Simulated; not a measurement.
Reaction (germylene formation by 1,1-elimination): `C/C(F)=[CH]/[GeH3]` → `C=C(C)F` + `[GeH2]`

Isolated molecules relaxed with PBE0-D4/def2-TZVP; ΔE leaves out vibrations. CCSD(T)/CBS adds triple-zeta CCSD(T) − MP2 to the extrapolated MP2 energy (def2 sets, frozen cores). For Ge outer-core shells are correlated without core-valence functions, which leaves a few kJ/mol of doubt a bond. Scalar relativity is left out up to krypton.

| species | CCSD(T)/CBS(def2) energy (Eh) |
| --- | --- |
| `C/C(F)=[CH]/[GeH3]` | -2294.24476 |
| `C=C(C)F` | -216.93493 |
| `[GeH2]` | -2077.24753 |

(1) Work out ΔE.

Largest T1 diagnostic among the species: 0.012.

Results:

(1) ΔE = (-216.93493) + (-2077.24753) − (-2294.24476) = 0.06230 Eh = +163.6 kJ/mol.

The D4 term adds +12.9 kJ/mol with B3LYP and +7.1 kJ/mol with PBE0; it sums over pairs of atoms, weighted by their polarisabilities, and B3LYP, whose exchange is more repulsive, gets the larger term. From BLYP to BHLYP (50 % exact exchange), in def2-TZVPP and without D4, ΔE moves by +26.6 kJ/mol. At CCSD(T), def2-SVP lies −3.8 kJ/mol from the extrapolated value and def2-TZVPP +5.7 kJ/mol.

B3LYP here is the variant with VWN-RPA as its local correlation; programs differ in this.

Wall times of runs on species here (3 to 12 atoms): PBE0-D4/def2-TZVPP single point (3 runs), 0.55 to 3.9 s each; PBE0-D4/def2-TZVP vibrational analysis (3 runs), 3 s to 3.8 min each. They ran on 2 to 4 threads of Arm Neoverse V1 (where recorded). Some hosts were shared, and the program was a development build.
